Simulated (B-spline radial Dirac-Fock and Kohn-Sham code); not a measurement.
**Auger parameter of californium: the L3 level and its strongest L3-MM line**

Method: Dirac-Fock ΔSCF + Breit + QED. Computed with an atomic code on a B-spline grid. The modified Auger parameter α′ is the binding energy plus the kinetic energy of the Auger electron; it does not depend on the energy zero. For free ions it tends to fall with charge, since less charge screens the final holes.

| species | configuration | binding 2p3/2 (eV) | Auger line | kinetic (eV) | α′ (eV) |
| --- | --- | --- | --- | --- | --- |
| Cf | [Rn] 5f10 7s2 | 19909.9 | M4M5 J=4 | 11051.9 | 30961.7 |
| Cf | [Rn] 5f10 7s1 7p1 | 19911.5 | M4M5 J=4 | 11050.4 | 30961.8 |
| Cf⁺ | [Rn] 5f10 7s1 | 19917.0 | M4M5 J=4 | 11043.5 | 30960.5 |
| Cf⁺ | [Rn] 5f10 7p1 | 19918.6 | M4M5 J=4 | 11042.0 | 30960.6 |
| Cf⁺ | [Rn] 5f11 | 19909.9 | M4M5 J=4 | 11052.7 | 30962.6 |
| Cf²⁺ | [Rn] 5f10 | 19925.1 | M4M5 J=4 | 11034.4 | 30959.5 |
| Cf²⁺ (Watson 2 Å) | [Rn] 5f10 | 19910.8 | M4M5 J=4 | 11048.8 | 30959.5 |
| Cf³⁺ | [Rn] 5f9 | 19942.4 | M4M5 J=4 | 11014.4 | 30956.8 |
| Cf³⁺ | [Rn] 5f8 6d1 | 19949.0 | M4M5 J=4 | 11006.3 | 30955.2 |
| Cf³⁺ | [Rn] 5f7 6d2 | 19955.8 | M4M5 J=4 | 10997.9 | 30953.6 |
| Cf³⁺ | [Rn] 5f8 7s1 | 19951.4 | M4M5 J=4 | 11003.6 | 30955.0 |
| Cf³⁺ (Watson 2.2 Å) | [Rn] 5f9 | 19922.8 | M4M5 J=4 | 11034.0 | 30956.8 |
| Cf⁴⁺ | [Rn] 5f8 | 19961.4 | M4M5 J=4 | 10992.8 | 30954.2 |
| Cf⁴⁺ (Watson 2.7 Å) | [Rn] 5f8 | 19940.0 | M4M5 J=4 | 11014.2 | 30954.2 |
| Cf⁵⁺ | [Rn] 5f7 | 19981.8 | M4M5 J=4 | 10969.9 | 30951.7 |
| Cf⁵⁺ (Watson 1.8 Å) | [Rn] 5f7 | 19941.9 | M4M5 J=4 | 11009.9 | 30951.7 |
| Cf⁵⁺ (Watson 2 Å) | [Rn] 5f7 | 19945.9 | M4M5 J=4 | 11005.9 | 30951.7 |
| Cf⁶⁺ | [Rn] 5f6 | 20003.7 | M4M5 J=4 | 10945.6 | 30949.3 |
| Cf⁷⁺ | [Rn] 5f5 | 20026.9 | M4M5 J=4 | 10920.0 | 30946.9 |

Of two of the runs behind this, the shorter needed 91 s of wall time and the longer 92 s, on one thread of AMD EPYC 7R43 (Zen 3) or Arm Neoverse N1. The hosts were shared with other jobs, which can slow a run.
